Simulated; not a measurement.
The gradient vanishes at this geometry of C3H8Si, reached from a start meant as silacyclobutane.

```xyz
12

C      0.4653     0.2217     0.8316
C      0.7384    -0.6633    -0.4006
Si    -0.8237    -1.3074    -1.2395
C     -0.2262     1.4945     0.5186
H      1.4342     0.4353     1.3197
H     -0.1064    -0.3426     1.5785
H      1.3257    -0.1022    -1.1363
H      1.3528    -1.5216    -0.1094
H     -1.7154    -1.9820    -0.2530
H     -1.5873    -0.2433    -1.9487
H     -0.0800     1.9786    -0.4403
H     -0.7772     2.0321     1.2797
```
Charge 0, spin multiplicity 3.

Task: Is this stationary point a minimum or a saddle point for r2SCAN/def2-TZVP, unrestricted? Give the evidence from the Hessian.

Result: Minimum. Modes (cm⁻¹): 99, 131, 156, 222, 380, 498, 522, 626, 669, 806, 852, 895, 923, 1024, 1090, 1131, 1212, 1272, 1353, 1433, 1455, 1462, 2177, 2202, 2900, 3016, 3028, 3072, 3140, 3245. One Si–C bond of the ring has broken, so this minimum is the open-chain triplet diradical •CH2CH2CH2SiH2•. At this level it lies 239.6 kJ/mol above the end found at multiplicity 1, which is the intact silacyclobutane ring. At this point <S²> = 2.01.
